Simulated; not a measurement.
Trial structure: C3H10Si (intended: SMILES CC[SiH2]C), all coordinates scaled by 0.85.

```xyz
14

C      1.3339     0.4578    -0.5612
C      0.8301     0.1986     0.6030
Si    -0.4556    -0.7351     0.4813
C     -1.6146     0.0246    -0.2932
H      2.1057     0.9911    -0.4577
H      0.7127     0.9307    -1.0918
H      1.5775    -0.3421    -1.0000
H      1.4744    -0.2425     1.1329
H      0.5850     1.0040     1.0297
H     -0.1581    -1.7823    -0.1324
H     -0.8563    -1.0279     1.6281
H     -1.8114     0.8329     0.1508
H     -2.3850    -0.5185    -0.3139
H     -1.3382     0.2088    -1.1755
```
Charge 0, spin multiplicity 1.

Calculation: B3LYP (VWN5)/def2-TZVP, restricted as run.

After 10 energy evaluations the energy has fallen by 221.4 kcal/mol and the intended bonds are there. The end point (C1): minimum.

Final geometry:
```xyz
14

C      1.6321     0.5754    -0.6630
C      0.9967     0.2170     0.6883
Si    -0.5582    -0.8476     0.5832
C     -1.9529     0.0033    -0.3495
H      2.5372     1.1739    -0.5337
H      0.9485     1.1532    -1.2895
H      1.9098    -0.3206    -1.2236
H      1.7223    -0.3175     1.3107
H      0.7498     1.1306     1.2406
H     -0.2274    -2.1305    -0.0959
H     -1.0160    -1.1731     1.9610
H     -2.2314     0.9444     0.1310
H     -2.8413    -0.6316    -0.3785
H     -1.6689     0.2231    -1.3810
```

Bonds are judged by distance (1.2 times the sum of covalent radii, 1.32 for bridging hydrogen, 1.5 where pieces are held stiffly; atoms across a flat four-ring of two O, N, S or halogen bridges, and doubly bridged s-block atoms, are not joined).
